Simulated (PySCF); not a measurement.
## Bond curve of FrC

Set-up: PySCF, spin-free X2C with a Gaussian nucleus, basis sets Fr cc-pVTZ-X2C, C cc-pVTZ-DK. Energies in eV from Fr + C in their ground configurations at the same level. State: ⁴Σ⁻ (quartet), unpaired electrons σ ↑, π ↑↑.

All columns are BHandHLYP. A positive dipole means Fr(−)C(+).

| R (Å) | E (eV) | μ (D) | Mulliken charge on Fr (basis-dependent) | HOMO (eV) | LUMO (eV) | Mayer bond order | ⟨S²⟩ |
| --- | --- | --- | --- | --- | --- | --- | --- |
| 2.393 | -1.300 | -6.81 | 0.48 | -5.01 | -0.69 | 0.96 | 3.76 |
| 2.504 | -1.574 | -7.48 | 0.52 | -5.07 | -0.76 | 0.88 | 3.76 |
| 2.615 | -1.735 | -8.12 | 0.55 | -5.07 | -0.83 | 0.83 | 3.75 |
| 2.699 | -1.800 | -8.59 | 0.57 | -5.05 | -0.88 | 0.80 | 3.75 |
| 2.782 | -1.827 | -9.04 | 0.58 | -5.01 | -0.93 | 0.77 | 3.75 |
| 2.865 | -1.825 | -9.48 | 0.59 | -4.92 | -0.98 | 0.75 | 3.75 |
| 2.977 | -1.788 | -10.05 | 0.60 | -4.78 | -1.05 | 0.73 | 3.75 |
| 3.116 | -1.703 | -10.72 | 0.61 | -4.64 | -1.14 | 0.72 | 3.75 |
| 3.283 | -1.568 | -11.46 | 0.61 | -4.49 | -1.24 | 0.71 | 3.75 |
| 3.505 | -1.363 | -12.30 | 0.61 | -4.28 | -1.36 | 0.70 | 3.75 |

A fit through these points gives, at Re = 2.816 Å, μ = -9.22 D and dμ/dR = -5.31 D/Å; the reduced mass is 11.39 u.

Task: How strong is the fundamental in the double-harmonic approximation, I = 42.26·(dμ/dR)²/μred km/mol?

Result: I = 42.26·(-5.31)²/11.39 = 105 km/mol at BHandHLYP.

These are scalar-relativistic numbers at best; spin–orbit coupling would shift them, the dissociation energy most. The state is the lowest determinant that a PBE0 search found; another state may lie lower at other levels.
